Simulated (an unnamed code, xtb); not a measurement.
Breaking the Mg1–H2 bond in H4MgSi (SMILES [MgH][SiH3]) (multiplicity 1 held, fragments rigid). Energies count from the point at 1.702 Å.
Geometry at that point (charge 0, multiplicity 1):
```json
[
 {"atom": "Mg", "x (Å)": "-1.2739", "y (Å)": "-0.6992", "z (Å)": "-0.1785"},
 {"atom": "H", "x (Å)": "-2.7546", "y (Å)": "-1.5120", "z (Å)": "-0.3860"},
 {"atom": "Si", "x (Å)": "0.9718", "y (Å)": "0.5334", "z (Å)": "0.1362"},
 {"atom": "H", "x (Å)": "1.6131", "y (Å)": "0.2497", "z (Å)": "1.4524"},
 {"atom": "H", "x (Å)": "0.8377", "y (Å)": "2.0169", "z (Å)": "0.0636"},
 {"atom": "H", "x (Å)": "1.9863", "y (Å)": "0.1688", "z (Å)": "-0.8943"}
]
```

```csv
level,energy at R = 5.446 Å (eV),cost
GFN2-xTB,3.437,-
R-HF/def2-SVPD,5.551,-
U-HF/def2-SVPD,2.240,-
R-MP2/def2-SVPD,4.362,-
U-MP2/def2-SVPD,2.835,-
U-SCS-MP2/def2-SVPD,2.959,-
R-CCSD/def2-SVPD,3.216,-
R-CCSD(T)/def2-SVPD,2.631,-
U-CCSD(T)/def2-SVPD,3.000,-
R-CCSDT(Q)/def2-SVPD,2.966,-
"CASSCF(2,2)/def2-SVPD",2.685,-
"SC-NEVPT2 on CASSCF(2,2)/def2-SVPD",2.863,×1
"FIC-NEVPT4(SD) on CASSCF(2,2)/def2-SVPD",2.985,×1
"FIC-MRCISD+Q on CASSCF(2,2)/def2-SVPD",3.007,×1
```

The rows run from 2.240 (U-HF/def2-SVPD) to 5.551 eV (R-HF/def2-SVPD). In def2-SVPD the value moves R-HF 5.551, R-MP2 4.362, R-CCSD 3.216, R-CCSD(T) 2.631, a shift of -2.920 from R-HF to R-CCSD(T). At this stretched bond the closed-shell reference breaks down: R-CCSD ends too high and R-CCSD(T) too low (FIC-MRCISD+Q gives 3.007 eV, U-CCSD(T) 3.000 eV), which is a failure of these restricted methods and not the bond's true energy.

R- and RO- levels are restricted; in cc, def2 and unpolarised 6-31G sets they are followed outwards from rest. Unrestricted levels (U-) break spin symmetry where that is lower. Active spaces are followed from a long bond inwards. Levels need not reach the same state.

Frozen-core correlation.

Doubts at one or more of the structures used: a restricted determinant that unrestricted orbitals would lower (R-HF/def2-SVPD, R-MP2/def2-SVPD, R-CCSD/def2-SVPD, R-CCSD(T)/def2-SVPD, R-CCSDT(Q)/def2-SVPD); a spin-contaminated determinant (U-HF/def2-SVPD, U-MP2/def2-SVPD, U-SCS-MP2/def2-SVPD, U-CCSD(T)/def2-SVPD); other coupled-cluster roots lie near (R-CCSD/def2-SVPD, R-CCSD(T)/def2-SVPD, R-CCSDT(Q)/def2-SVPD); T1 above 0.05 (R-CCSD/def2-SVPD, R-CCSD(T)/def2-SVPD, R-CCSDT(Q)/def2-SVPD).

Programs: unnamed code (Gaussian orbitals); xtb for the GFN methods. Values without a source in brackets are computed. The GFN methods have no spin term and hold the electronic entropy of 300 K.

Costs are rough ratios of core time to SC-NEVPT2 on CASSCF(2,2)/def2-SVPD (about 5 s over the structures, on one shared machine); a dash marks a level with no comparable run of its own.

The unnamed code is a first-principles code.
